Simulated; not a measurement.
One change: `[SiH3][SiH2]BS` becomes `COB[SiH2][SiH3]`.

PBE0-D4/def2-TZVP geometries, multiplicity 1. Each molecule was computed in one conformer, which needn't be the lowest.

```
                                          property  `[SiH3][SiH2]BS`
             HOMO–LUMO gap (B3LYP/def2-TZVPP) / eV              5.60
               LUMO energy (B3LYP/def2-TZVPP) / eV             -2.06
                HOMO energy (PBE0/def2-TZVPP) / eV             -7.86
                 LUMO energy (PBE/def2-TZVPP) / eV             -2.78
size of the dipole moment (ωB97M-V/def2-TZVPP) / D              0.67
                 HOMO energy (PBE/def2-TZVPP) / eV             -6.76
```

(1) What does the change do to each property? (Best estimate.)

Results:

(1) The calculation gave: 
```tsv
property	`COB[SiH2][SiH3]`	shift
HOMO–LUMO gap (B3LYP/def2-TZVPP) / eV	6.01	0.41
LUMO energy (B3LYP/def2-TZVPP) / eV	-1.35	0.71
HOMO energy (PBE0/def2-TZVPP) / eV	-7.56	0.30
LUMO energy (PBE/def2-TZVPP) / eV	-2.07	0.71
size of the dipole moment (ωB97M-V/def2-TZVPP) / D	2.42	1.75
HOMO energy (PBE/def2-TZVPP) / eV	-6.39	0.37
```

With PBE0 the HOMO rises by 0.30 eV and the LUMO rises by 0.74 eV, so the gap widens by about 0.44 eV. PBE moves the HOMO by 0.37 eV and ωB97M-V by 0.26 eV. Dipoles are sizes alone; their direction can turn.

B3LYP here is the variant with VWN-RPA as its local correlation; programs differ in this.

Positive LUMOs are unbound, so they and the gaps depend on the basis.

Wall times of runs on species here (11 to 14 atoms): PBE0-D4/def2-TZVPP single point (2 runs), 3.3 to 4.1 s each; wB97M-V/def2-TZVPP single point (2 runs), 13 to 16 s each; PBE0-D4/def2-TZVP relaxation (2 runs), 29 to 48 s each. They ran on 4 threads of Arm Neoverse V1 or Arm Neoverse V2. The hosts were shared, so the times are rough. The program was a development build.
